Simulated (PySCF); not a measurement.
Field gradients from PBE0/pcSseg-1 densities (PySCF, non-relativistic) at GFN2-xTB geometries, isolated species, one conformer each; χzz is the principal value of largest magnitude, with Q(14N) = 0.02044 b, Q(17O) = −0.0256 b, Q(33S) = −0.0678 b. Where η is near 1, a small change in the tensor can flip the sign of χzz. GFN2-xTB bond lengths can be off by several hundredths of an ångström, more for odd bonds, and the gradients follow them. These gradients aren't converged with respect to the basis.

Q: These 14N couplings (χzz in MHz, η) are listed in rising order: (-6.155, 0.01); (-5.432, 0.01); (-4.839, 0.33); (-4.501, 0.30); (-4.084, 0.52); (2.747, 0.81). Assign them to: N4 (pyridine-type nitrogen) in `[CH3:1][c:2]1[n:3][n:4][c:5]([CH:6]=[O:7])[n:8]1[CH3:9]`; N9 (silicon-bound nitrogen) in `[CH:1]#[C:2][CH2:3][N:4]([CH3:5])[C:6](=[CH2:7])[SiH2:8][NH2:9]`; N5 (pyridine-type nitrogen) in `[NH2:1][c:2]1[cH:3][s:4][n:5][c:6]1[F:7]`; N6 (pyrrole-type nitrogen) in `[CH3:1][c:2]1[cH:3][cH:4][n:5][n:6]1[SiH:7]([CH3:8])[CH3:9]`; N5 (imine nitrogen) in `[H]/[N:5]=[C:4](\[CH2:3][C:2]#[N:1])[CH2:6][CH2:7][S:8][SiH3:9]`; the tertiary amine nitrogen of `CN(C)CCC=O`.

A: -6.155 MHz, η 0.01: the tertiary amine nitrogen of `CN(C)CCC=O`; -5.432 MHz, η 0.01: N4 (pyridine-type nitrogen) in `[CH3:1][c:2]1[n:3][n:4][c:5]([CH:6]=[O:7])[n:8]1[CH3:9]`; -4.839 MHz, η 0.33: N5 (imine nitrogen) in `[H]/[N:5]=[C:4](\[CH2:3][C:2]#[N:1])[CH2:6][CH2:7][S:8][SiH3:9]`; -4.501 MHz, η 0.30: N9 (silicon-bound nitrogen) in `[CH:1]#[C:2][CH2:3][N:4]([CH3:5])[C:6](=[CH2:7])[SiH2:8][NH2:9]`; -4.084 MHz, η 0.52: N5 (pyridine-type nitrogen) in `[NH2:1][c:2]1[cH:3][s:4][n:5][c:6]1[F:7]`; 2.747 MHz, η 0.81: N6 (pyrrole-type nitrogen) in `[CH3:1][c:2]1[cH:3][cH:4][n:5][n:6]1[SiH:7]([CH3:8])[CH3:9]`.

Question: Rank these 17O sites by the size of the quadrupole coupling, smallest first.
A. The aryl ether oxygen of `COc1nncnc1C`
B. O1 (alcohol oxygen) in `[OH:1][C@H:2]1[CH:3]=[CH:4][SiH2:5][O:6]/[C:7]1=[CH:8]/[Cl:9]`
C. The aldehyde oxygen of `Cc1nnc(C=O)n1C`
D. The furan-type oxygen of `Cc1oc(C#N)cp1`
E. O1 (oxygen bonded to C) in `[O:1]=[C:2]=[C:3]([CH:4]=[O:5])[C@H:6]([SiH3:7])[CH2:8][Cl:9]`

Answer: E (4.920 MHz), D (8.867 MHz), A (10.98 MHz), B (11.56 MHz), C (12.19 MHz).

Question: Rank these 33S sites by the size of the quadrupole coupling, smallest first.
A. The thiophene-type sulfur of `CNc1cc(OC)sc1C`
B. The ring sulfur of `Nc1csnc1F`
C. The sulfur bonded to C and Si of `[H]/N=C(\CC#N)CCS[SiH3]`

Answer: A (31.28 MHz), C (36.48 MHz), B (38.52 MHz).

All sites together:

```
nucleus                                                                                            site  Vzz (au)     η  χzz (MHz)
    14N          N4 (pyridine-type nitrogen) in [CH3:1][c:2]1[n:3][n:4][c:5]([CH:6]=[O:7])[n:8]1[CH3:9]    -1.131  0.01     -5.432
    14N  N9 (silicon-bound nitrogen) in [CH:1]#[C:2][CH2:3][N:4]([CH3:5])[C:6](=[CH2:7])[SiH2:8][NH2:9]    -0.937  0.30     -4.501
    14N                         N5 (pyridine-type nitrogen) in [NH2:1][c:2]1[cH:3][s:4][n:5][c:6]1[F:7]    -0.850  0.52     -4.084
    14N       N6 (pyrrole-type nitrogen) in [CH3:1][c:2]1[cH:3][cH:4][n:5][n:6]1[SiH:7]([CH3:8])[CH3:9]     0.572  0.81      2.747
    14N          N5 (imine nitrogen) in [H]/[N:5]=[C:4](\[CH2:3][C:2]#[N:1])[CH2:6][CH2:7][S:8][SiH3:9]    -1.008  0.33     -4.839
    14N                                                       the tertiary amine nitrogen of CN(C)CCC=O    -1.281  0.01     -6.155
    17O            O1 (alcohol oxygen) in [OH:1][C@H:2]1[CH:3]=[CH:4][SiH2:5][O:6]/[C:7]1=[CH:8]/[Cl:9]    -1.922  0.95      11.56
    17O                                                            the aryl ether oxygen of COc1nncnc1C     1.826  0.59     -10.98
    17O                                                           the aldehyde oxygen of Cc1nnc(C=O)n1C    -2.027  0.45      12.19
    17O        O1 (oxygen bonded to C) in [O:1]=[C:2]=[C:3]([CH:4]=[O:5])[C@H:6]([SiH3:7])[CH2:8][Cl:9]    -0.818  0.51      4.920
    17O                                                          the furan-type oxygen of Cc1oc(C#N)cp1     1.474  0.07     -8.867
    33S                                                                    the ring sulfur of Nc1csnc1F     2.418  0.73     -38.52
    33S                                                     the thiophene-type sulfur of CNc1cc(OC)sc1C     1.964  0.85     -31.28
    33S                                        the sulfur bonded to C and Si of [H]/N=C(\CC#N)CCS[SiH3]    -2.290  0.81      36.48
```

Run times: 11 timed runs behind this (PBE0/pcSseg-1 NMR shielding; inputs of 10 to 21 atoms) needed 24 s to 2.2 min of wall time each (median 54 s), on one thread of various AMD EPYC, Arm Neoverse and Intel Xeon processors (where recorded). Some hosts were shared with other jobs.
